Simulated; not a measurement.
Calculated with an electronic-structure code (gas phase, PBE0-D4/def2-TZVP geometries, no zero-point term in ΔE). CBS: MP2 limit from def2 TZ/QZ plus the TZ coupled-cluster correction, frozen cores. This one scheme is used for every species. DFT in def2-TZVPP. B3LYP here is the variant with VWN-RPA as its local correlation; programs differ in this. For Ge outer-core shells are correlated without core-valence functions, which leaves a few kJ/mol of doubt a bond. Scalar relativity is left out up to krypton. Each species was taken in one conformer, which may not be the lowest.

Consider the ligand exchange at a Ge–N bond: `[NH2][GeH3]` + `OC(O)=S` → `OC(=S)[O][GeH3]` + NH₃.

| level | ΔE (kcal/mol) | difference from CCSD(T)/CBS |
| --- | --- | --- |
| PBE0-D4 | -8.0 | 1.1 |
| B3LYP-D4 | -9.7 | -0.6 |
| ωB97M-V | -8.8 | 0.3 |
| r2SCAN | -8.6 | 0.5 |
| PBE0 | -7.3 | 1.8 |
| B3LYP | -8.4 | 0.7 |
| MP2/def2-TZVPP | -9.3 | -0.2 |
| CCSD/def2-TZVPP | -8.9 | 0.2 |
| MP2/CBS(def2) | -9.3 | -0.2 |
| CCSD/CBS(def2) | -8.9 | 0.2 |
| CCSD(T)/CBS | -9.1 | 0 |

Largest T1 diagnostic among the species: 0.016.

The D4 term adds −1.3 kcal/mol with B3LYP and −0.8 kcal/mol with PBE0; it sums over pairs of atoms, weighted by their polarisabilities, and B3LYP, whose exchange is more repulsive, gets the larger term.

CCSD(T)/CBS has its own doubt, a few kJ/mol and more with outer-core shells, so smaller differences from it don't rank the levels.

Wall times of runs on species here (4 to 9 atoms): PBE0-D4/def2-TZVPP single point (4 runs), 0.46 to 3.5 s each on 2 to 4 threads; PBE0-D4/def2-TZVP vibrational analysis (3 runs), 7.5 to 38 s each on 2 threads. They ran on various AMD EPYC, Arm Neoverse and Intel Xeon processors (where recorded). Some hosts were shared with other jobs. The program was a development build.
